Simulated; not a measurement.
# Energy profile

The step: TiHCl₃O ([OH][Ti]([Cl])([Cl])[Cl]) + C₃H₉FSi (C[Si](C)(C)F) → TiCl₃F ([F][Ti]([Cl])([Cl])[Cl]) + C₃H₁₀OSi (C[Si](C)(C)O) (still joined by a long Ti–O bond); bonds formed: Si1–O7; dative contacts that become bonds: F2–Ti6; bonds broken: Si1–F2; bonds weakened to dative contacts: Ti6–O7 (atoms numbered as in the saddle structure below).

```
20
angstrom
Si -0.3778 -0.0272 -0.4037
F 0.6088 -1.3133 0.4990
C -0.1134 1.4654 -1.5276
C -1.8451 0.1768 0.7222
C -0.7149 -1.3646 -1.6824
Ti 1.9012 -0.5055 1.8146
O 0.9632 0.8203 0.8025
Cl 3.5537 -1.6422 0.9616
Cl 0.9342 -1.5127 3.4875
Cl 2.9929 1.1080 2.8518
H -0.1561 2.4251 -1.0059
H 0.8522 1.4023 -2.0378
H -0.8855 1.4695 -2.3018
H -2.7640 0.1711 0.1286
H -1.8110 1.1113 1.2854
H -1.9063 -0.6492 1.4352
H 0.1825 -1.5845 -2.2680
H -1.4832 -1.0193 -2.3801
H -1.0478 -2.2984 -1.2264
H 1.1163 1.7672 0.8453
```

Electronic energies by CCSD(T) at an estimated basis limit (MP2 extrapolated from triple and quadruple zeta, plus CCSD(T) − MP2 in triple zeta), on PBE0-D4/def2-TZVP structures; C3H10Cl3FOSiTi, closed shell; no counterpoise correction. Program: an electronic-structure code. Basis: def2-TZVPP and def2-QZVPP. Cores are frozen in the correlated methods. Extrapolation: Hartree–Fock as exp(−7.88 √X), correlation as X^−2.97.

(1) Give the profile in eV, counted from the separated reactants. (To be estimated.)

T1 diagnostic: at most 0.025.

## Answers

(1) The calculation gives:
```
                                                                                                                                                                                                                     point      eV
separated: C3H9FSi (linked as [CH3][Si]([CH3])([CH3])[F]; Si1, F2, C3, C4, C5, H11, H12, H13, H14, H15, H16, H17, H18, H19; singlet) + TiHCl3O (linked as [OH][Ti]([Cl])([Cl])[Cl]; Ti6, O7, Cl8, Cl9, Cl10, H20; singlet)   0.000
                                                                                                                                                                                                           start structure  -0.271
                                                                                                                                                                                                                    saddle   0.429
                                                                                                                                                                                                             end structure  -0.432
separated: C3H10OSi (linked as [CH3][Si]([CH3])([CH3])[OH]; Si1, C3, C4, C5, O7, H11, H12, H13, H14, H15, H16, H17, H18, H19, H20; singlet) + TiCl3F (linked as [F][Ti]([Cl])([Cl])[Cl]; F2, Ti6, Cl8, Cl9, Cl10; singlet)   0.230
```

Ligand swaps between two centres remove the fluorinated layer in thermal atomic layer etching, and scramble precursors in the gas phase.

For scale, one of the runs: CCSD(T)/def2-TZVPP, 527 basis functions, launched by `dft run in.yaml --threads 11 --pin off --events-out ev --progress --plain --max-ram 110592MiB --backend cuda --devices 0, --max-vram 75GiB`. The run took 51 s on 11 CPU threads of an AMD EPYC 7R13 and one NVIDIA H100 (shared host), with 1.3 GiB of host memory at its peak.
